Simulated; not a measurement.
The numbers below are computed, except where a source is named.
All-electron atom: neutral francium in [Rn] 6d1 (not the ground configuration). Level of theory: Dirac Kohn-Sham, PBE, spin-unpolarised, spherical densities, finite nucleus; open shells fill j = l - 1/2 first; Fermi nuclear charge, rms radius 5.6951 fm (a radial shooting solver on a logarithmic mesh with Libxc functionals).

Spin-orbit splittings of the eigenvalues, e(l+1/2) - e(l-1/2), with zeta = 2 splitting/(2l+1) and mean radii in bohr:

shell  occ.  splitting (eV)  zeta (eV)  <r> j=l-1/2  <r> j=l+1/2
2p        6            2909       1939      0.05011      0.05967
3p        6           660.0      440.0       0.1506       0.1679
3d       10           137.6      55.02       0.1453       0.1505
4p        6           167.0      111.3       0.3495       0.3849
4d       10           31.07      12.43       0.3850       0.3960
4f       14           7.619      2.177       0.3944       0.4001
5p        6           35.75      23.84       0.7893       0.8719
5d       10           4.964      1.986        1.017        1.049
6p        6           4.546      3.031        2.055        2.349
6d        1         0.07272    0.02909        6.916        7.576

Timing: the calculation behind this needed 0.15 s of wall time on one thread (processor not recorded).
